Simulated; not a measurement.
Values are calculated unless marked as measured or tabulated.
Kinetic energies: the exact non-interacting value of the Kohn-Sham orbitals and orbital-free approximations, as 100 (|E| - |E exact|)/|E exact|, negative where the magnitude is too small. Species: Ba [Xe] 6s2; K4+ [Ne] 3s2 3p3; Mg+ [Ne] 3s1; Si3+ [Ne] 3s1; Li2+ 1s1. Level of theory: non-relativistic Kohn-Sham, LDA (Slater exchange, Perdew-Wang correlation), spin-polarised, spherical densities, point nucleus (a radial shooting solver on a logarithmic mesh with Libxc functionals). Every spin shell is full or empty, so the densities are truly spherical. Functionals are evaluated on that one density, not self-consistently.

functional,Ba,K4+,Mg+,Si3+,Li2+
exact (hartree),7876.22,592.051,198.278,285.451,4.38013
Thomas-Fermi,-5.16,-7.05,-7.95,-7.56,-8.47
von Weizsacker,-59.99,-41.82,-33.78,-36.29,0.00
TF + vW,+34.86,+51.13,+58.27,+56.16,+91.53
TF + vW/9,-0.71,-0.59,-0.59,-0.48,+2.64
LC94,+0.03,+0.12,+0.04,+0.17,+2.15
revAPBEK,+0.24,+0.57,+0.60,+0.69,+2.89
Perdew 92,-0.70,-0.58,-0.57,-0.46,+2.66
Thakkar,-0.65,-0.14,-0.07,+0.01,+2.35
Pearson,-0.92,-1.46,-2.01,-1.72,-2.42
LKT,+18.31,+28.98,+34.06,+32.61,+62.44
PG1,+14.35,+23.38,+27.83,+26.58,+55.09
Ernzerhof,-0.45,-0.01,+0.20,+0.28,+6.53

Timing: 5 timed runs behind this needed 0.06 to 0.26 s of wall time each (median 0.12 s), on one thread (processor not recorded).
